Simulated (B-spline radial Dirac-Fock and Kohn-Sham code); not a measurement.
Level of theory: Dirac-Fock ΔSCF + Breit + QED; a radial finite-basis atomic code. Free neutral atoms.

Q: Order these X-ray lines by photon energy, lowest first.
A. Pa Mβ
B. Pd Lγ2
C. In Lγ1
D. Os Mβ
E. Rn Mζ1
F. Cf Mα2

A: D (1981.4 eV), E (2089.1 eV), A (3242.8 eV), B (3552.0 eV), F (3711.0 eV), C (3922.9 eV).

Values without a named source are computed, but for edge energies of neutral atoms, which are taken from tables.
